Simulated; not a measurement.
Q: All-electron atom: Md44+ in [Ar] 3d10 4s2 4p5.5 4d10 4f11 5s0.5 (fractional occupations, a model configuration). Method: Dirac Kohn-Sham, BLYP, spin-unpolarised, spherical densities, point nucleus; open shells are shared between the two j in proportion to 2j + 1; computed with a radial shooting solver on a logarithmic mesh with Libxc functionals.

Spin-orbit splittings of the eigenvalues, e(l+1/2) - e(l-1/2), with zeta = 2 splitting/(2l+1) and mean radii in bohr:

| shell | occ. | splitting (eV) | zeta (eV) | <r> j=l-1/2 | <r> j=l+1/2 |
|---|---|---|---|---|---|
| 2p | 6 | 6179 | 4119 | 0.03873 | 0.05028 |
| 3p | 6 | 1469 | 979.3 | 0.1184 | 0.1388 |
| 3d | 10 | 280.4 | 112.1 | 0.1189 | 0.1247 |
| 4p | 5.5 | 426.2 | 284.1 | 0.2644 | 0.2996 |
| 4d | 10 | 78.00 | 31.20 | 0.2900 | 0.2995 |
| 4f | 11 | ? | ? | 0.2756 | 0.2799 |

Estimate the 4f splitting.

A: 23.16 eV (zeta = 6.618 eV).

Time and hardware: the calculation behind this needed 0.19 s (wall time) on one thread (processor not recorded).
